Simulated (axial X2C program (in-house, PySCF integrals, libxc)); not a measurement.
# Spin–orbit effects down a group: molecules with Li, HF

All values come from calculations with an axial X2C code built on PySCF integrals, spin-free (one-electron X2C) or two-component (2c: spin–orbit coupling with atomic mean-field Coulomb and Gaunt terms, which also bring small scalar terms), in Dyall basis sets with cores contracted in-house; open shells are unrestricted.

Basis sets: At dyall-cv3z, Br dyall-v3z, F dyall-av3z, I dyall-cv3z, Li dyall-cv3z, Li dyall-v3z.

```tsv
molecule	spin-free state	Re (Å)	ωe (cm⁻¹)	De (eV)	2c state	Re 2c (Å)	ωe 2c (cm⁻¹)	De 2c (eV)
LiF	M_S = 0, Λ = 0	1.554	941.3	3.91	Ω = 0	1.554	941.1	3.89
LiBr	M_S = 0, Λ = 0	2.191	558.8	3.25	Ω = 0	2.192	558.2	3.09
LiI	M_S = 0, Λ = 0	2.421	490.8	2.80	Ω = 0	2.423	488.8	2.50
LiAt	M_S = 0, Λ = 0	2.503	462.1	2.51	Ω = 0	2.521	446.0	1.73
```

Work out the shifts from the spin-free to the two-component result.



```json
{"molecule": "LiF", "2c state": "Ω = 0", "ΔRe (Å)": "0.000", "Δωe (cm⁻¹)": "-0.2", "ΔDe (eV)": "-0.02"}
{"molecule": "LiBr", "2c state": "Ω = 0", "ΔRe (Å)": "0.001", "Δωe (cm⁻¹)": "-0.6", "ΔDe (eV)": "-0.16"}
{"molecule": "LiI", "2c state": "Ω = 0", "ΔRe (Å)": "0.002", "Δωe (cm⁻¹)": "-2.0", "ΔDe (eV)": "-0.30"}
{"molecule": "LiAt", "2c state": "Ω = 0", "ΔRe (Å)": "0.018", "Δωe (cm⁻¹)": "-16.1", "ΔDe (eV)": "-0.78"}
```

Shifts of one unit in the last digit are rounding.

Each entry is the lowest single determinant of a limited PBE0 search at one distance. De goes to single-determinant-based atoms at the same level (for ions the charge split of lowest energy) and is withheld (n/a) where an atom does not fit its ground term or J level. Main or longest-lived isotopes.

Cost: 8 timed runs behind this (inputs of 2 atoms) needed 0.36 to 7.2 s of wall time each (median 1.7 s), on one thread of Arm Neoverse N1 or Arm Neoverse V1 (where recorded). Some hosts were shared with other jobs, which can slow a run.
